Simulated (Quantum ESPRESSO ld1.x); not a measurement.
Results of a calculation; reference values are marked as such.
Np27+, 66 electrons, occupied as [Kr] 4d10 4f14 5s2 5p4.

Code: ld1.x of Quantum ESPRESSO 7.5. Model: Dirac Kohn-Sham, LDA (Slater exchange, Perdew-Zunger correlation), spin-unpolarised, spherical densities, point nucleus; open shells are shared between the two j in proportion to 2j + 1.

Energy parts (hartree):
| part | energy |
|---|---|
| total | -28565.43 |
| kinetic | 35326.04 |
| electron-nucleus | -72274.30 |
| Hartree | 8828.23 |
| exchange-correlation | -445.41 |

Orbitals (lengths in bohr, moments of r in powers of bohr; <r^-3> diverges for s and p1/2; r(90%) holds 90 % of the orbital's charge):
orbital     occ.  eigenvalue (hartree)  <r^-3>  r(90%)       <r^4>
1s1/2          2              -4394.55       -  0.0249   1.847e-07
2s1/2          2              -845.739       -  0.0880  0.00002491
2p1/2          2              -816.803       -  0.0762  0.00001421
2p3/2          4              -668.343   36750  0.0899  0.00002732
3s1/2          2              -233.509       -   0.214   0.0008834
3p1/2          2              -220.390       -   0.206   0.0007474
3p3/2          4              -186.002    9178   0.231    0.001202
3d3/2          4              -165.369    1638   0.207   0.0007564
3d5/2          6              -158.420    1253   0.214   0.0008660
4s1/2          2              -78.4458       -   0.448     0.01744
4p1/2          2              -72.5116       -   0.450     0.01762
4p3/2          4              -63.3447    2481   0.499     0.02680
4d3/2          4              -53.9261   419.1   0.504     0.02729
4d5/2          6              -52.2253   312.4   0.518     0.03054
4f5/2          6              -39.8386   78.98   0.515     0.02924
4f7/2          8              -39.3798   73.93   0.522     0.03076
5s1/2          2              -35.1927       -   0.855      0.2375
5p1/2    1.33333              -32.6982       -   0.880      0.2641
5p3/2    2.66667              -29.9529   767.0   0.954      0.3662

The highest occupied level is 5p3/2 at -815.06 eV. The density falls to 0.001 e/bohr^3 at r = 1.48 bohr. For comparison, the ionisation energy in NIST's Atomic Spectra Database is 850 eV (theoretical). In exact Kohn-Sham theory the highest level is minus the ionisation energy; the functional's error, spin-orbit coupling or QED terms that a run lacks, the filling of open shells and the uncertainty of a tabulated value can all part the two.

Beside tabulated values, note that spin-unpolarised runs miss the spin-polarisation part of the exchange energy of open shells.

Time and hardware: the run behind this took 1.5 s of wall time on one thread (processor not recorded).
